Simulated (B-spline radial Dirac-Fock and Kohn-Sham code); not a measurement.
**Binding energies of Db³⁶⁺ at several levels of theory**

System: the Db³⁶⁺ ion, [Xe] 4f14 5d1 (predicted ground configuration).

The density-functional columns are spherical, spin-unpolarised Dirac-Kohn-Sham results without Breit or QED terms: −ε is minus the orbital energy of the initial state and ΔSCF the difference of two total energies. The reference in the last column comes from ΔSCF Dirac-Fock with Breit, self-energy and vacuum polarisation, finite nucleus, configuration average. All numbers are from a radial B-spline solver, in eV; a selection of levels is shown. The Kohn-Sham columns are given as differences from the reference. For the 1s level of heavy atoms much of the gap between ΔSCF and the reference is the Breit and QED part, -1187.0 eV here; for other levels the error of the functional can be larger.

```
level  LDA −ε − DF  LDA ΔSCF − DF  Dirac-Fock
    K       +209.9        +1205.1    161935.8
   L1       -196.6          +14.4     33095.9
   L2        -89.3         +188.6     32078.2
   L3       -176.9          +21.4     24601.2
   M1       -150.0          -74.5      9648.2
   M2       -116.8          -35.2      9181.4
   M3       -124.1          -55.7      7381.5
   M4        -96.4          -16.3      6672.9
   M5       -101.5          -25.4      6344.5
   N1        -94.5          -54.6      3504.2
   N2        -80.3          -39.9      3283.5
   N3        -79.3          -43.2      2771.2
   N4        -61.0          -24.0      2428.3
   N5        -60.8          -24.9      2339.1
   N6        -39.5           -1.0      1892.8
   N7        -40.3           -2.3      1867.6
   O1        -29.9           -6.5      1623.7
   O2        -17.3           +5.8      1518.0
   O3        -18.6           +2.1      1352.6
 O4,5        -16.8           +3.1      1190.1
```

Values without a named source are computed, but for edge energies of neutral atoms, which are taken from tables.
